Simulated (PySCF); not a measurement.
Isomers of C7H10F2, mass 132.075 u with the commonest isotopes. Method: PBE0/pcSseg-1 in PySCF (dipole) on a GFN2-xTB geometry, gas phase. One conformer each, none proved a minimum here; rigid rotors.

Task: Order these by rotational constant B, smallest first.
A. `[CH2:1]=[C:2]([CH3:3])/[C:4]([CH3:5])=[CH:6]/[CH:7]([F:8])[F:9]` with C1–C2–C4–C5 20°, C4–C6–C7–F8 -63°
B. `[CH3:1][C@@:2]1([F:3])[CH:4]=[CH:5][C@@H:6]([F:7])[CH2:8][CH2:9]1` with C1–C2–C4–C5 113°, C4–C5–C6–F7 -140°, C5–C6–C8–C9 48°, C6–C8–C9–C2 -62°
C. `[CH3:1][C@@:2]1([F:3])[CH2:4][CH2:5][CH:6]=[C:7]([F:8])[CH2:9]1` with C1–C2–C4–C5 64°, C2–C4–C5–C6 45°, C4–C5–C6–C7 -14°, C6–C7–C9–C2 -16°
D. `F[C@]12CCC[C@](F)(C1)C2`
E. `[F:1][CH2:2][C@@H:3]1[CH:4]=[CH:5][CH2:6][CH2:7][C@@H:8]1[F:9]` with F1–C2–C3–C4 -67°, C2–C3–C4–C5 -136°, C4–C5–C6–C7 -17°, C5–C6–C7–C8 47°, C6–C7–C8–F9 59°

Result: A (892.6 MHz), B (1085 MHz), E (1226 MHz), C (1319 MHz), D (1633 MHz).

Task: Order these by out-of-plane moment Σ m c² = (Ia + Ib − Ic)/2, smallest first.
A. `[CH3:1][C@@:2]1([F:3])[CH2:4][CH2:5][CH:6]=[C:7]([F:8])[CH2:9]1` with C1–C2–C4–C5 64°, C2–C4–C5–C6 45°, C4–C5–C6–C7 -14°, C6–C7–C9–C2 -16°
B. `[CH3:1][C@@:2]1([F:3])[CH:4]=[CH:5][C@@H:6]([F:7])[CH2:8][CH2:9]1` with C1–C2–C4–C5 113°, C4–C5–C6–F7 -140°, C5–C6–C8–C9 48°, C6–C8–C9–C2 -62°
C. `[CH2:1]=[C:2]([CH3:3])/[C:4]([CH3:5])=[CH:6]/[CH:7]([F:8])[F:9]` with C1–C2–C4–C5 20°, C4–C6–C7–F8 -63°
D. `F[C@]12CCC[C@](F)(C1)C2`
E. `[CH3:1][C:2]1=[CH:3][C@@H:4]([F:5])[CH2:6][CH2:7][C@H:8]1[F:9]` with C2–C3–C4–F5 -142°, C3–C4–C6–C7 51°, C4–C6–C7–C8 -64°, C6–C7–C8–F9 -77°
F. `[F:1][CH2:2][C@@H:3]1[CH:4]=[CH:5][CH2:6][CH2:7][C@@H:8]1[F:9]` with F1–C2–C3–C4 -67°, C2–C3–C4–C5 -136°, C4–C5–C6–C7 -17°, C5–C6–C7–C8 47°, C6–C7–C8–F9 59°
G. `[CH3:1][CH2:2][CH2:3][C:4]1=[CH:5][C:6]([F:7])([F:8])[CH2:9]1` with C1–C2–C3–C4 -65°, C2–C3–C4–C5 116°

Result: C (20.45 u·Å²), E (39.35 u·Å²), F (41.32 u·Å²), D (44.88 u·Å²), G (47.15 u·Å²), A (56.95 u·Å²), B (60.07 u·Å²).

Task: Order these by rotational constant A, largest first.
A. `[CH3:1][CH2:2][CH2:3][C:4]1=[CH:5][C:6]([F:7])([F:8])[CH2:9]1` with C1–C2–C3–C4 -65°, C2–C3–C4–C5 116°
B. `[CH3:1][C@@:2]1([F:3])[CH2:4][CH2:5][CH:6]=[C:7]([F:8])[CH2:9]1` with C1–C2–C4–C5 64°, C2–C4–C5–C6 45°, C4–C5–C6–C7 -14°, C6–C7–C9–C2 -16°
C. `[F:1][CH2:2][C@@H:3]1[CH:4]=[CH:5][CH2:6][CH2:7][C@@H:8]1[F:9]` with F1–C2–C3–C4 -67°, C2–C3–C4–C5 -136°, C4–C5–C6–C7 -17°, C5–C6–C7–C8 47°, C6–C7–C8–F9 59°
D. `[CH3:1][C:2]1=[CH:3][C@@H:4]([F:5])[CH2:6][CH2:7][C@H:8]1[F:9]` with C2–C3–C4–F5 -142°, C3–C4–C6–C7 51°, C4–C6–C7–C8 -64°, C6–C7–C8–F9 -77°
E. `[CH2:1]=[C:2]([CH3:3])/[C:4]([CH3:5])=[CH:6]/[CH:7]([F:8])[F:9]` with C1–C2–C4–C5 20°, C4–C6–C7–F8 -63°
F. `[CH3:1][C@@:2]1([F:3])[CH:4]=[CH:5][C@@H:6]([F:7])[CH2:8][CH2:9]1` with C1–C2–C4–C5 113°, C4–C5–C6–F7 -140°, C5–C6–C8–C9 48°, C6–C8–C9–C2 -62°

Result: A (3471 MHz), F (3187 MHz), E (2955 MHz), C (2740 MHz), B (2451 MHz), D (2352 MHz).

```csv
SMILES,point group,Ia (u·Å²),Ib (u·Å²),Ic (u·Å²),κ,μa (D),μb (D),μc (D)
C[C@@]1(F)CCC=C(F)C1,C1,206.17,383.26,475.55,-0.63,0.20,1.64,0.69
C[C@@]1(F)C=C[C@@H](F)CC1,C1,158.55,465.85,504.25,-0.92,0.25,0.63,0.36
CC1=C[C@@H](F)CC[C@H]1F,C1,214.86,379.73,515.89,-0.49,0.98,0.04,2.39
C=C(C)/C(C)=C/C(F)F,C1,171.02,566.16,696.29,-0.85,2.37,0.28,1.17
FC[C@@H]1C=CCC[C@@H]1F,C1,184.48,412.37,514.20,-0.72,1.72,0.32,1.24
F[C@]12CCC[C@](F)(C1)C2,Cs,205.42,309.47,425.13,-0.30,0.00,2.00,0.10
CCCC1=CC(F)(F)C1,C1,145.62,572.65,623.98,-0.95,3.15,0.92,0.13
```

Timing: 7 timed runs behind this (PBE0/pcSseg-1 NMR shielding; inputs of 19 atoms) took 34 to 84 s of wall time each (median 39 s), on one thread of various Arm Neoverse processors. The hosts were shared with other jobs, which can slow a run.
